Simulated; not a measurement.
Coulomb parameter of the 6d shell of the seaborgium ion Sg3+ in the model configuration [Rn] 5f14 6d2 7p1, as a second difference U = [E(n + 1) + E(n - 1) - 2 E(n)] / (1)^2 with all orbitals relaxed. "Bare": the charge of the atom changes with n. "Screened": the 7p shell takes up the change at fixed total charge, which measures U(6d,6d) + U(7p,7p) - 2 U(6d,7p). Method: Dirac Kohn-Sham, PBE, spin-unpolarised, spherical densities, point nucleus; open shells are shared between the two j in proportion to 2j + 1; computed with a radial shooting solver on a logarithmic mesh with Libxc functionals.

\begin{tabular}{lrr}
case & configuration & E - E(n) (eV) \\ \hline
start & [Rn] 5f14 6d2 7p1 & 0.000 \\
bare +1 & [Rn] 5f14 6d3 7p1 & -26.569 \\
bare -1 & [Rn] 5f14 6d1 7p1 & 37.281 \\
screened +1 & [Rn] 5f14 6d3 & -9.116 \\
screened -1 & [Rn] 5f14 6d1 7p2 & 10.295 \\
\end{tabular}

U(bare) = 10.712 eV, U(screened by 7p) = 1.179 eV.

Cost: 5 timed runs behind this took 0.17 to 0.19 s of wall time each (median 0.18 s), on one thread (processor not recorded).
